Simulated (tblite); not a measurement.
C₅H₁₃PS.
Structure used (GFN2-xTB), in Å, numbered top down from 1:
```xyz
20
C5H13PS angstrom
C      2.9655    0.0447   -0.1085
C      1.5639    0.4537    0.3249
C      0.5075   -0.5032   -0.2139
P     -1.1543   -0.1203    0.5004
C     -1.6711    1.4483   -0.3084
C     -2.2475   -1.3835   -0.2687
S     -1.2244   -0.0713    2.4380
H      3.0459    0.0408   -1.1940
H      3.7014    0.7393    0.2883
H      3.2029   -0.9519    0.2573
H      1.5016    0.4616    1.4163
H      1.3545    1.4671   -0.0269
H      0.7442   -1.5280    0.0902
H      0.4554   -0.4665   -1.3047
H     -1.5361    1.4091   -1.3868
H     -2.7203    1.6187   -0.0695
H     -1.0856    2.2632    0.1143
H     -1.9562   -2.3639    0.1058
H     -3.2708   -1.1826    0.0460
H     -2.1816   -1.3646   -1.3541
```

Computed values, GFN2-xTB/tblite, gas phase, harmonic and unscaled. Against measured fundamentals such values can be off by several per cent, at times by over 20. One conformer, not necessarily the lowest.

Harmonic wavenumbers (cm⁻¹): 55.8, 67.2, 115.9, 139.6, 165.7, 192.0, 202.0, 226.8, 233.7, 252.8, 290.2, 355.8, 607.9, 715.0, 725.6, 735.1, 759.7, 802.5, 810.1, 846.2, 884.1, 904.7, 947.4, 1002.6, 1081.8, 1111.3, 1205.8, 1211.3, 1267.4, 1304.9, 1308.7, 1339.4, 1410.7, 1416.5, 1420.6, 1427.7, 1430.6, 1438.7, 1487.1, 1501.8, 1503.1, 2931.9, 2944.8, 2964.2, 2975.0, 2997.1, 2999.8, 3003.6, 3005.2, 3011.2, 3015.6, 3026.4, 3036.3, 3045.3.

A = 2276, B = 1105, C = 962.2 MHz; mass 136.048 u (most abundant isotopes); point group C1, symmetry number 1.

**Question.** What is the zero-point energy?

**Answer.** ½Σν̃ = 36931 cm⁻¹ = 105.59 kcal/mol.

**Question.** Entropy at 400 K, 1 bar (ideal gas, RRHO, classical rotation)?

**Answer.** Translation 42.12, rotation 30.15, vibration 43.52: S = 115.8 cal/(mol K).

**Question.** And Cp and H(400 K) − H(0)?

**Answer.** Cp = 49.66 cal/(mol K), of which vibrations give 41.71 (their classical limit is 54 R = 107.3); H(400 K) − H(0) = 12.08 kcal/mol without the zero-point energy, 8.90 from vibrations.

**Question.** How do the functions run with temperature in this model?

**Answer.** 
```csv
T (K),S (cal/(mol K)),Cp (cal/(mol K)),H − H(0) (kcal/mol),G − H(0) (kcal/mol),ln q(vib)
50,58.7,13.7,0.50,-2.43,0.45
100,70.7,21.4,1.39,-5.68,1.77
298.15,102.7,40.1,7.51,-23.10,7.80
373.15,112.4,47.2,10.78,-31.17,9.95
500,127.8,58.0,17.47,-46.42,13.46
750,154.5,73.7,34.07,-81.80,20.00
1000,177.3,84.4,53.92,-123.34,26.03
```

q(vib) and H(0) count from the zero-point level.

**Question.** Which modes carry the vibrational entropy at 400 K?

**Answer.** 55.8 cm⁻¹: 5.18; 67.2 cm⁻¹: 4.81; 115.9 cm⁻¹: 3.74; 139.6 cm⁻¹: 3.38; 165.7 cm⁻¹: 3.04; 192.0 cm⁻¹: 2.76 cal/(mol K); the other 48 give 20.60 together.

Hindered rotation and anharmonicity are outside this model. Other conformers, if any are populated, would add a mixing term that is left out. The structure is chiral; the term R ln 2 for an equal mix with its mirror image is left out.

On one thread, Arm Neoverse V1 (aarch64), shared host, this took 0.8 s of wall time. This covers the Hessian and the dipole derivatives.
